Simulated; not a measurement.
C3H9AsO (`CC[AsH]OC`). The species carries charge 0 and has multiplicity 1. All single points use the PBE0-D4/def2-TZVP geometry. It is one conformer, not always the lowest.

```xyz
14

C    -1.394    0.925    1.322
C    -0.168    1.451    0.597
As    1.174    0.048    0.336
O     0.262   -0.742   -1.005
C     0.733   -2.004   -1.410
H    -1.864    0.118    0.755
H    -2.140    1.713    1.457
H    -1.140    0.535    2.311
H     0.321    2.251    1.161
H    -0.422    1.844   -0.389
H     2.093    0.918   -0.538
H     1.679   -1.932   -1.963
H    -0.018   -2.439   -2.074
H     0.883   -2.685   -0.562
```

Question: What is the dipole moment at PBE/def2-TZVPP? (Estimate.)

Answer: The calculation gave: 0.41 D, with components (0.06, 0.22, 0.33) D in this frame, pointing from negative to positive charge.

Question: And with r2SCAN, B3LYP, ωB97M-V? (Best estimate.)

Answer: The calculation gave: r2SCAN 0.41 D, B3LYP 0.49 D, ωB97M-V 0.52 D.

Question: Give the Mulliken charges with PBE, ωB97M-V, r2SCAN in def2-TZVPP. (An estimate is asked.)

Answer: Computed: 
```tsv
atom	PBE	ωB97M-V	r2SCAN
C1	-0.26	-0.31	-0.14
C2	-0.21	-0.29	-0.13
As3	0.29	0.30	0.31
O4	-0.36	-0.41	-0.42
C5	-0.15	-0.20	0.00
H6	0.10	0.12	0.06
H7	0.08	0.10	0.04
H8	0.08	0.10	0.04
H9	0.09	0.12	0.05
H10	0.11	0.14	0.07
H11	-0.05	-0.01	-0.06
H12	0.09	0.11	0.05
H13	0.10	0.12	0.06
H14	0.09	0.11	0.05
```

B3LYP here is the variant with VWN-RPA as its local correlation; programs differ in this.

Wall-clock times of runs on this molecule (14 atoms): wB97M-V/def2-TZVPP single point, 12 s; PBE0-D4/def2-TZVPP single point, 19 s; B97M-V/def2-TZVPP single point, 21 s; PBE0-D4/def2-TZVP relaxation, 28 s; PBE0-D4/def2-TZVP vibrational analysis, 1.8 min. They ran on one NVIDIA H100 GPU, with 2 threads (processor not recorded). Some GPUs were shared with other jobs. The program was a development build.
